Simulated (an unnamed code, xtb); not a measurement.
Molecule: BaO, net charge 0, singlet state. SMILES: [O]=[Ba]

Atoms: Ba1, O2. Bonds: Ba1-O2.

Optimised bond lengths (Å) and angles (degrees) at several levels: GFN-FF with xtb; GFN1-xTB with xtb; GFN2-xTB with xtb; r2SCAN/def2-TZVP with the unnamed code; B3LYP-D3(BJ)/def2-TZVP with the unnamed code.

| coordinate | GFN-FF | GFN1-xTB | GFN2-xTB | r2SCAN/def2-TZVP | B3LYP-D3(BJ)/def2-TZVP |
|---|---|---|---|---|---|
| Ba1-O2 | 2.227 | 2.108 | ___ | 1.956 | 1.947 |

What belongs in the gaps?


- Ba1-O2, GFN2-xTB: 2.102
